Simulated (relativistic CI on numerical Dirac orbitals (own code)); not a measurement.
Pa5+: M4,5 absorption edge

Computed with this model: Dirac-Coulomb-Breit CI, KLI orbitals optimised for each configuration, model QED (radiative potential, 1s self-energy scaled to tabulated hydrogen-like ionisation energies), valence Slater integrals scaled by 0.9, multiplet model of core-to-valence dipole absorption; configurations [Xe] 4f14 5d10 6s2 6p6 → [Ar] 3d9 4s2 4p6 4d10 4f14 5s2 5p6 5d10 5f 6s2 6p6; 10 K; Lorentzian 4.5 eV and Gaussian 0.5 eV FWHM. Energies are those of the free ion, without screening or charge transfer. The branching ratio is the share of the lower-energy edge in the whole absorption, uncertain by about 0.02 where the edges overlap. S is read from ⟨S²⟩ = S(S + 1).

free ion: ground-state S = 0.00, centroid 3513.46 eV, branching ratio 0.608. Peaks (eV, height): 3448.5 (100), 3614.0 (64).

The statistical ratio of this edge is 3/5 = 0.600. Values above it arise where the holes sit mainly in the j = l + 1/2 valence subshell or the ground state has high spin; values below it where core-valence Coulomb terms move weight to the upper edge, as in nearly empty shells. At deep edges of heavy elements the radial integrals of the two core levels differ, which raises the baseline.

Strongest unbroadened transitions for free ion:

```tsv
Energy (eV)	Relative strength
3448.63	100.0
3614.15	64.4
```
